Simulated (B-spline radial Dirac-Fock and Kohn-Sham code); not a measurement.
# Photoelectron lines of Hs⁷⁺ at 154 eV

System: Hs⁷⁺, [Rn] 5f14 6d1 (predicted ground configuration).

The run's input, task.json:

```json
{"items": [{
  "Z": 108,
  "q": 7,
  "cfg": [[1, 0, 2], [2, 0, 2], [2, 1, 6], [3, 0, 2], [3, 1, 6], [3, 2, 10], [4, 0, 2], [4, 1, 6], [4, 2, 10], [4, 3, 14], [5, 0, 2], [5, 1, 6], [5, 2, 10], [5, 3, 14], [6, 0, 2], [6, 1, 6], [6, 2, 1]],
  "A": 269,
  "rrms": 5.9666,
  "do": ["binding", "quiet", "photo", "scan"],
  "hv": [29.0, 48.8, 76.5, 97.8, 154.0, 201.0, 790.0, 1220.0, 1320.0, 1670.0, 2560.0, 3310.0, 3440.0, 5320.0, 6080.0, 8290.0, 26600.0, 49400.0, 50500.0, 51700.0, 58600.0, 74900.0, 78100.0, 158000.0]
}]}
```

Command: `python xray_run.py task.json out`

These are calculated numbers from a B-spline atomic structure program; the model is independent-particle photoionisation in a Dirac-Hartree-Slater potential with a Latter tail, all multipoles, thresholds from Dirac-Fock ΔSCF. The asymmetry parameter β is from the dipole term alone. Kinetic energies are from the vacuum level. Open shells are spread statistically over j, without multiplet splitting.

The last column is dσ/dΩ = σ/(4π) · [1 − (β/2) P₂(cos θ)] at θ = 0° from the beam of unpolarised light.

| subshell | electrons | binding (eV) | kinetic (eV) | σ (kb) | β | dσ/dΩ (kb/sr) |
| --- | --- | --- | --- | --- | --- | --- |
| O6 (5f5/2) | 6 | 143.0 | 11.01 | 9400 | 0.32 | 630 |
| O7 (5f7/2) | 8 | 138.6 | 15.43 | 11100 | 0.32 | 742 |
| P3 (6p3/2) | 4 | 133.0 | 20.95 | 234 | 0.00 | 18.6 |
| P4 (6d3/2) | 0.4 | 90.81 | 63.19 | 16.0 | 1.78 | 0.139 |
| P5 (6d5/2) | 0.6 | 87.95 | 66.05 | 19.5 | 1.64 | 0.276 |

Branching ratios of the spin-orbit partners (statistical value in brackets): 5f 1.18 (1.33), 6d 1.21 (1.50).

At such low photon energies correlation between channels can change these cross sections by tens of per cent.

Run: 8.3 s of CPU time on 1 thread of Neoverse-V1 (shared host), peak memory 0.44 GiB.
